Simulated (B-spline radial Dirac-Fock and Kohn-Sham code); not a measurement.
## Ionisation of each subshell: Mo⁶⁺

System: molybdenum as Mo⁶⁺, configuration [Ar] 3d10 4s2 4p6, inside a Watson sphere of charge -6 and radius 3 Å (a model of the Madelung potential; inside it an electron's potential energy is raised by 28.8 eV); nuclear rms radius 4.4091 fm (A = 98).

Calculated with a radial B-spline solver, using Dirac-Fock energy differences between relaxed states, corrected for Breit and QED terms. Correlation energy is missing from these numbers. Energies are counted from the vacuum level.

All terms are in eV, carry their sign (relaxation lowers the binding energy) and add up to the binding energy; ⟨r⟩ is the mean radius of the orbital in the initial state.

```tsv
subshell	−ε (Koopmans)	relaxation	Breit	QED	binding energy	⟨r⟩ (bohr)
1s	20179.2	-53.38	-36.32	-18.08	20071.4	0.035
2s	2975.7	-25.10	-3.06	-2.10	2945.4	0.153
2p1/2	2732.6	-28.00	-5.23	0.21	2699.6	0.131
2p3/2	2625.4	-27.25	-3.46	-0.01	2594.6	0.135
3s	586.6	-6.85	-0.38	-0.38	579.0	0.425
3p1/2	492.7	-7.08	-0.70	0.04	484.9	0.421
3p3/2	474.3	-6.81	-0.39	0.00	467.1	0.431
3d3/2	309.0	-7.76	-0.14	0.04	301.1	0.411
3d5/2	305.5	-7.65	-0.02	0.03	297.9	0.415
4s	131.2	-0.77	-0.06	-0.07	130.3	1.070
4p1/2	99.39	-0.74	-0.10	0.01	98.56	1.145
4p3/2	96.40	-0.70	-0.05	0.00	95.66	1.166
```

For the deepest level, K (1s), the Breit terms make up -0.181 % of the binding energy, QED -0.090 % and orbital relaxation -0.266 %.

Spin-orbit splittings: 2p 104.9 eV, 3p 17.82 eV, 3d 3.21 eV, 4p 2.90 eV.
